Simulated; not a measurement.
`B[SiH2][GeH3]` + `C[SiH](F)N[SiH3]` → `C[SiH](F)[GeH3]` + `B[SiH2]N[SiH3]`  (redistribution)

Calculated with an electronic-structure code (gas phase, PBE0-D4/def2-TZVP geometries, no zero-point term in ΔE). CCSD(T)/CBS is the MP2 limit (def2-TZVPP, def2-QZVPP) plus CCSD(T) − MP2 in def2-TZVPP, frozen cores. DFT in def2-TZVPP. B3LYP here is the variant with VWN-RPA as its local correlation; programs differ in this. For Ge outer-core shells are correlated without core-valence functions, which leaves a few kJ/mol of doubt a bond. Scalar relativity is left out up to krypton. Each species was taken in one conformer, which may not be the lowest.

`B[SiH2][GeH3]`:

Z-matrix (Å, degrees):
```
Si
Ge 1 2.400
B 1 1.985 2 101.7
H 1 1.488 2 107.0 3 -121.5
H 1 1.488 2 107.0 3 121.5
H 2 1.538 1 109.7 3 179.5
H 2 1.538 1 110.8 3 59.7
H 2 1.538 1 110.8 3 -60.7
H 3 1.196 1 120.8 2 86.7
H 3 1.196 1 120.8 2 -86.8
```

`C[SiH](F)N[SiH3]`:

Cartesian coordinates in Å:
```
C -0.078 1.642 -0.885
Si 0.949 0.104 -0.820
F 2.333 0.495 -0.105
N 0.160 -1.167 0.013
Si -0.837 -1.134 1.427
H -1.026 1.455 -1.396
H -0.297 2.017 0.117
H 0.456 2.426 -1.427
H 1.322 -0.412 -2.160
H 0.420 -2.091 -0.304
H -0.221 -1.888 2.552
H -2.174 -1.732 1.164
H -1.008 0.285 1.824
```

`C[SiH](F)[GeH3]`:

```xyz
11

C     0.990    0.823   -1.185
Si   -0.232   -0.480   -0.671
F    -1.604   -0.252   -1.480
Ge   -0.718   -0.397    1.660
H     1.945    0.661   -0.677
H     1.166    0.783   -2.263
H     0.634    1.823   -0.930
H     0.266   -1.833   -1.043
H     0.567   -0.659    2.467
H    -1.255    0.988    2.062
H    -1.758   -1.456    2.059
```

`B[SiH2]N[SiH3]`:

```xyz
12

B    -1.063   -1.124   -2.080
Si    0.336   -0.620   -0.738
N    -0.308    0.220    0.634
Si    0.523    1.228    1.760
H    -0.737   -1.503   -3.167
H    -2.236   -1.116   -1.834
H     1.000   -1.918   -0.376
H     1.406    0.233   -1.326
H    -1.261   -0.015    0.870
H     0.900    0.525    3.020
H    -0.328    2.389    2.138
H     1.767    1.699    1.099
```

(1) Is it downhill or uphill in electronic energy at CCSD(T)/CBS, and by how much? (An estimate is asked.)

(2) What do these levels give: r2SCAN-D4, r2SCAN, B3LYP, CCSD(T)/def2-TZVPP, MP2/def2-QZVPP, HF/CBS(def2)? (Best estimate.)

Largest T1 diagnostic among the species: 0.013.

## Answers

(1) The calculation gave: Uphill: ΔE = +49.0 kJ/mol.

(2) Computed: r2SCAN-D4 52.3, r2SCAN 51.8, B3LYP 45.3, CCSD(T)/def2-TZVPP 50.2, MP2/def2-QZVPP 50.2, HF/CBS(def2) 41.0 kJ/mol.

In def2-TZVPP, CCSD(T) changes the Hartree–Fock value by +8.7 kJ/mol (the triples alone add +1.7 kJ/mol) and MP2 changes it by +9.6 kJ/mol.

Wall times of runs on species here (10 to 13 atoms): PBE0-D4/def2-TZVPP single point (4 runs), 3.1 to 4 s each; r2SCAN-D4/def2-TZVPP single point (4 runs), 4.7 to 6.5 s each; MP2/def2-QZVPP single point (4 runs), 23 to 29 s each; PBE0-D4/def2-TZVP relaxation (4 runs), 27 to 57 s each; CCSD(T)/def2-TZVPP single point (4 runs), 1.9 to 3.6 min each; PBE0-D4/def2-TZVP vibrational analysis (3 runs), 2.2 to 3 min each. They ran on 2 to 4 threads of various Arm Neoverse and Intel Xeon processors (where recorded). Some hosts were shared, so the times are rough. The program was a development build.
